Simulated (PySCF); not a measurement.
## Vibration and rotation of SnAt

UHF-CCSD(T) constants of SnAt, ²Π (doublet), unpaired electrons π ↑ (PySCF, scalar-relativistic core potentials, basis sets Sn def2-SVP with ECP28, At def2-SVP with ECP60; masses 119.9022 and 209.9871 u):

- ωe: 167.0 cm⁻¹
- ωexe: 0.286 cm⁻¹
- Be: 0.027161 cm⁻¹
- αe: 6.35e-05 cm⁻¹
- D (centrifugal): 2.87e-09 cm⁻¹
- De to Sn + At: 2.41 eV

Question: Give the vibrational terms G(v) and spacings up to v = 6.

Answer: G(v) = ωe(v+½) − ωexe(v+½)².

| v | G(v) (cm⁻¹) | G(v) − G(v−1) | Bv (cm⁻¹) |
| --- | --- | --- | --- |
| 0 | 83.4 |  | 0.02713 |
| 1 | 249.9 | 166.4 | 0.02707 |
| 2 | 415.7 | 165.9 | 0.02700 |
| 3 | 581.0 | 165.3 | 0.02694 |
| 4 | 745.7 | 164.7 | 0.02688 |
| 5 | 909.8 | 164.1 | 0.02681 |
| 6 | 1073.4 | 163.6 | 0.02675 |

Question: How well does the Morse estimate ωe²/(4ωexe) reproduce De, and what is D0?

Answer: It gives 3.02 eV, 125 % of the computed De. D0 = De − G(0) = 2.41 − 0.01 = 2.40 eV.

Correlated steps freeze 8 core orbitals. Correlated levels converge slowly with the basis: in double zeta they bind strong bonds too weakly, by up to about 1 eV, and carry superposition errors of some tenths. Spin–orbit coupling is left out, which matters for elements this heavy, above all for dissociation energies. The state was picked by a PBE0 search and need not be the measured ground state.
